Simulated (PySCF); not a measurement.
MP2, SCS-MP2 and SOS-MP2 from spin components

System: cyclohexanone (C6H10O), singlet, geometry from GFN2-xTB. Level: MP2/STO-3G run with PySCF. Sums are taken with unrounded values, so a last digit can differ.

Here is a job for PySCF.
```python
from pyscf import gto, scf, mp

mol = gto.M(
    atom='''
O     2.253199    0.387474   -0.150590
C     1.111416    0.214818    0.192485
C     0.105835    1.336003    0.315463
C    -1.147624    1.025162   -0.506678
C    -1.740251   -0.318209   -0.097005
C    -0.711459   -1.426557   -0.288931
C     0.547076   -1.144250    0.535743
H    -0.167164    1.433839    1.369181
H     0.563393    2.270525   -0.012641
H    -1.880873    1.821672   -0.365343
H    -0.883379    0.998155   -1.566146
H    -2.626733   -0.529311   -0.698208
H    -2.047472   -0.279800    0.950853
H    -1.131733   -2.389299    0.008649
H    -0.440342   -1.492194   -1.344969
H     1.306607   -1.907141    0.358393
H     0.292155   -1.148033    1.598487
''',
    basis='sto-3g',
    charge=0,
    spin=0,
    verbose=4,
)

mf = scf.RHF(mol)
mf.kernel()

pt = mp.MP2(mf)
pt.kernel()
print('E(MP2) = %.10f' % pt.e_tot)
```

It gave an SCF energy of -304.128105 Eh, a same-spin correlation energy of -0.053853 Eh and an opposite-spin one of -0.312042 Eh.

Question: Work out the MP2, SCS-MP2 (6/5 and 1/3) and SOS-MP2 (1.3 and 0) correlation and total energies.

Answer: MP2: -0.312042 + (-0.053853) = -0.365895 Eh, total -304.494000 Eh, as the program printed. SCS-MP2: 1.2 × (-0.312042) + (-0.053853)/3 = -0.392402 Eh, total -304.520506 Eh. SOS-MP2: 1.3 × (-0.312042) = -0.405655 Eh, total -304.533760 Eh. Opposite spins carry 85 % of the MP2 correlation here; same-spin pairs are already kept apart by exchange. The minimal basis makes this share larger than in big basis sets, for which the scaling factors were meant, so that both scaled energies falling below MP2 shouldn't be taken as a general trend.
